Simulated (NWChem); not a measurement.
# BH₂OClF₂; SMILES of its parts FB(F)Cl.O

```xyz
7

B      0.2426     0.2309     0.0031
F      0.7096     0.7662     1.1670
F      0.7524     0.7712    -1.1396
Cl    -0.0607    -1.5452    -0.0038
O     -1.3824     0.9699    -0.0286
H     -1.3193     1.6071    -0.7718
H     -1.3963     1.5174     0.7851
```
Atoms are numbered in this order, from 1.

Program: NWChem. Pople sets run with spherical d functions. Coordinates come from a PBE-D3(BJ)/def2-SVP optimisation. Static field.

Problem. Among these, which level gives the lowest value of “isotropic polarisability (bohr³)”?
(A) Hartree-Fock/6-31+G*
(B) Hartree-Fock/def2-TZVP
(C) Hartree-Fock/aug-cc-pVDZ
(D) Hartree-Fock/def2-SVP

Solution. D, Hartree-Fock/def2-SVP. Values: Hartree-Fock/def2-SVP 22.7; Hartree-Fock/6-31+G* 28.6; Hartree-Fock/def2-TZVP 30.1; Hartree-Fock/aug-cc-pVDZ 33.6
